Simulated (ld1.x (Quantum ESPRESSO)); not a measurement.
# Logarithmic derivatives: cerium (Ce), PAW

- Element: cerium
- Generator: ld1.x (Quantum ESPRESSO) 7.5
- Type: PAW
- Functional: PBE
- Relativity: scalar-relativistic
- Frozen core: [Kr] 4d10
- Valence charge: 12
- Reference configuration: 4f1 5s2 5p6 5d1 6s1 6p0 (charge +1)
- Partial waves: 5s (bound): rcut 1.90, rcutus 2.05 bohr; 6s (bound): rcut 1.90, rcutus 2.05 bohr; 5p (bound): rcut 2.90, rcutus 3.30 bohr; 6p (bound, empty): rcut 2.90, rcutus 3.30 bohr; 5d (bound): rcut 2.55, rcutus 3.30 bohr; 5d channel at 0.1 Ry: rcut 2.55, rcutus 3.30 bohr; 4f (bound): rcut 1.60, rcutus 1.75 bohr; 4f channel at 1.7 Ry: rcut 1.60, rcutus 1.75 bohr
- Local potential: all-electron potential smoothed inside 2.70 bohr (lloc = -1)
- Core correction: a·sin(br)/r model core, default radius (core density twice the valence density)
- Augmentation charge: BESSEL, radius 1.65 bohr

The phase is arctan(r·u′/u) with u = r·R(r), unwrapped; energies in Ry, scanned from -5 to 5 Ry. A pole is an energy at which the radial function vanishes at the test radius. The pseudo phase is shifted by a multiple of π to meet the all-electron one at the reference energy, and phase errors are pseudo minus all-electron; the curves can meet again beyond the range given. Levels narrower than the energy grid can be missing from the lists of poles.

Task: For each channel, where are the poles, and over which energies does the pseudopotential scatter like the atom?

Result:

```
channel  radius (bohr)  reference energy (Ry)  poles, all-electron      poles, pseudo  unbroken range about the reference energy with phases within 0.05 rad  phase error 1 Ry above the reference energy (rad)
      s           3.61                  -0.62          -3.40, 0.80  -3.40, 0.79, 4.59                                                              below 2.4                                             -0.001
      p           3.61                  -0.40          -2.08, 1.68        -2.08, 1.32                                                           -1.2 to -0.1                                             -0.063
      d           3.61                  -0.63          -0.28, 3.30       -0.36, -0.21                                                           -0.7 to -0.4                                             -3.131
      f           3.61                  -0.83          -0.81, 1.76        -0.81, 1.76                                                              below 3.0                                             +0.011
```

The ghost test of this file was not conclusive. Its overlap operator is not positive definite in a basis up to 400 Ry (lowest eigenvalue p -0.66, d -0.83), so the file is unfit for use: the generalised eigenproblem breaks down once the basis is large enough, and its test numbers describe a broken file.

Phases in the f channel:

| E (Ry) | all-electron | pseudo |
| --- | --- | --- |
| -5.00 | 1.447 | 1.447 |
| -4.48 | 1.440 | 1.440 |
| -3.96 | 1.431 | 1.431 |
| -3.44 | 1.421 | 1.421 |
| -2.92 | 1.408 | 1.408 |
| -2.40 | 1.391 | 1.391 |
| -1.88 | 1.367 | 1.367 |
| -1.36 | 1.328 | 1.329 |
| -0.84 | -0.471 | -0.467 |
| -0.32 | -1.936 | -1.934 |
| 0.20 | -2.289 | -2.277 |
| 0.72 | -3.949 | -3.930 |
| 1.24 | -4.553 | -4.552 |
| 1.76 | -4.713 | -4.712 |
| 2.28 | -4.817 | -4.815 |
| 2.80 | -4.968 | -4.950 |
| 3.32 | -5.636 | -5.375 |
| 3.84 | -7.431 | -7.167 |
| 4.36 | -7.697 | -7.613 |
| 4.88 | -7.785 | -7.731 |

Time and hardware: the run behind this took 1.7 s of wall time on one thread (processor not recorded).
